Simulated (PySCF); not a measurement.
Mt⁶⁷⁺ (meitnerium, charge +67) across methods

[Kr] 4d6, high-spin 5D determinant. Calculation: PySCF 2.14, in an uncontracted even-tempered set (17 s from 12 bohr⁻², ratio 2.5; 14 p from 15 bohr⁻², ratio 2.5; 8 d from 15 bohr⁻², ratio 2.5; 4 f from 67 bohr⁻², ratio 2.7; 3 g from 100 bohr⁻², ratio 2.7); scalar relativity by spin-free X2C-1e.

```
   method   E (hartree)  mean ε 4p β (eV)  mean ε 4d α (eV)  mean ε 4d β (eV)  Σ⟨r²⟩ (bohr²)   ⟨S²⟩
BHandHLYP     -39856.28           -5454.0           -4879.7           -4859.2          1.235  6.000
      PBE     -39859.42           -5427.2           -4854.5           -4837.0          1.235  6.000
      UHF  -39848.44070           -5479.4           -4903.7           -4880.0          1.236  6.000
    TPSSh     -39856.65           -5434.2           -4859.9           -4842.0          1.235  6.000
   r2SCAN     -39856.87           -5432.2           -4858.5           -4838.3          1.235  6.000
     PBE0     -39857.30           -5440.9           -4867.3           -4848.3          1.235  6.000
```

(1) Estimate the same row for LDA.

Spin-orbit coupling is strong in this species (close to jj coupling), so the high-spin LS determinant is a model state, not a physical level.

## Answers

(1) E (hartree) = -39832.83; mean ε 4p β (eV) = -5426.6; mean ε 4d α (eV) = -4853.4; mean ε 4d β (eV) = -4835.7; Σ⟨r²⟩ (bohr²) = 1.235; ⟨S²⟩ = 6.000.
